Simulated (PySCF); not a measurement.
CHN, triplet, at a GFN2-xTB geometry (a higher spin typed on purpose: for a closed-shell molecule this is an excited state); DF-BHANDHLYP/cc-pVTZ run with PySCF.

Input for PySCF:
```python
from pyscf import gto, scf, dft

mol = gto.Mole()
mol.atom = '''
    C     0.668656    0.149336   -0.275165
    N    -0.398264   -0.092347    0.284521
    H    -1.224084   -0.249586   -0.340656
'''
mol.basis = 'cc-pvtz'
mol.charge = 0
mol.spin = 2
mol.verbose = 4
mol.build()

mf = dft.UKS(mol)
mf.xc = 'bhandhlyp'
mf = mf.density_fit(auxbasis='def2-universal-jkfit')
mf.kernel()
```

What the program printed (banner, timings and long lists left out):

```
PySCF version 2.14.0

[INPUT] verbose = 4
[INPUT] num. atoms = 3
[INPUT] num. electrons = 14
[INPUT] charge = 0
[INPUT] spin (= nelec alpha-beta = 2S) = 2
[INPUT] symmetry False subgroup None
[INPUT] Mole.unit = angstrom
[INPUT] Symbol           X                Y                Z      unit          X                Y                Z       unit  Magmom
[INPUT]  1 C      0.668656000000   0.149336000000  -0.275165000000 AA    1.263576711547   0.282204140538  -0.519986489066 Bohr   0.0
[INPUT]  2 N     -0.398264000000  -0.092347000000   0.284521000000 AA   -0.752609885274  -0.174510538425   0.537666766687 Bohr   0.0
[INPUT]  3 H     -1.224084000000  -0.249586000000  -0.340656000000 AA   -2.313183513462  -0.471649184526  -0.643746542690 Bohr   0.0

nuclear repulsion = 23.2632346981185
number of shells = 24
number of NR pGTOs = 100
number of NR cGTOs = 74
basis = cc-pvtz
ecp = {}

******** <class 'pyscf.df.df_jk.DFUKS'> ********
method = DFUKS
initial guess = minao
damping factor = 0
level_shift factor = 0
DIIS = <class 'pyscf.scf.diis.CDIIS'>
diis_start_cycle = 1
diis_space = 8
diis_damp = 0
SCF conv_tol = 1e-09
SCF conv_tol_grad = None
SCF max_cycles = 50
direct_scf = False
number electrons alpha = 8  beta = 6
XC library pyscf.dft.libxc version 7.1.2
    S. Lehtola, C. Steigemann, M. J. T. Oliveira, and M. A. L. Marques,  SoftwareX 7, 1–5 (2018)
XC functionals = bhandhlyp
    A. D. Becke,  J. Chem. Phys. 98, 1372 (1993)
    Defined through Gaussian implementation.
radial grids:
    Treutler-Ahlrichs [JCP 102, 346 (1995); DOI:10.1063/1.469408] (M4) radial grids

becke partition: Becke, JCP 88, 2547 (1988); DOI:10.1063/1.454033
pruning grids: <function nwchem_prune>
grids dens level: 3
symmetrized grids: False
atomic radii adjust function: <function treutler_atomic_radii_adjust>
small_rho_cutoff = 0
Set gradient conv threshold to 3.16228e-05
tot grids = 37832
******** <class 'pyscf.df.df.DF'> ********
auxbasis = def2-universal-jkfit
init E= -93.3666361781763

cycle= 1 E= -93.1797978488773  delta_E= 0.187  |g|= 0.195  |ddm|= 1.17
cycle= 2 E= -93.1856655362413  delta_E= -0.00587  |g|= 0.22  |ddm|= 0.348
cycle= 3 E= -93.2070746290775  delta_E= -0.0214  |g|= 0.0683  |ddm|= 0.127
cycle= 4 E= -93.2097854521043  delta_E= -0.00271  |g|= 0.0175  |ddm|= 0.0522
cycle= 5 E= -93.2104733142505  delta_E= -0.000688  |g|= 0.0106  |ddm|= 0.0378
cycle= 6 E= -93.2108282887545  delta_E= -0.000355  |g|= 0.00772  |ddm|= 0.0216
cycle= 7 E= -93.2112053143802  delta_E= -0.000377  |g|= 0.00412  |ddm|= 0.0331
cycle= 8 E= -93.2113427317685  delta_E= -0.000137  |g|= 0.00149  |ddm|= 0.0253
cycle= 9 E= -93.2113582292019  delta_E= -1.55e-05  |g|= 0.000472  |ddm|= 0.00928
cycle= 10 E= -93.2113590321092  delta_E= -8.03e-07  |g|= 0.000237  |ddm|= 0.00191
cycle= 11 E= -93.2113592331066  delta_E= -2.01e-07  |g|= 0.000102  |ddm|= 0.000698
cycle= 12 E= -93.2113592769054  delta_E= -4.38e-08  |g|= 3.2e-05  |ddm|= 0.000367
cycle= 13 E= -93.2113592805911  delta_E= -3.69e-09  |g|= 1.26e-05  |ddm|= 0.000101
cycle= 14 E= -93.2113592808476  delta_E= -2.57e-10  |g|= 5.72e-06  |ddm|= 3.71e-05
Extra cycle  E= -93.2113592808531  delta_E= -5.46e-12  |g|= 7.38e-06  |ddm|= 1.09e-05
converged SCF energy = -93.2113592808531  <S^2> = 2.0241987  2S+1 = 3.0160893
```
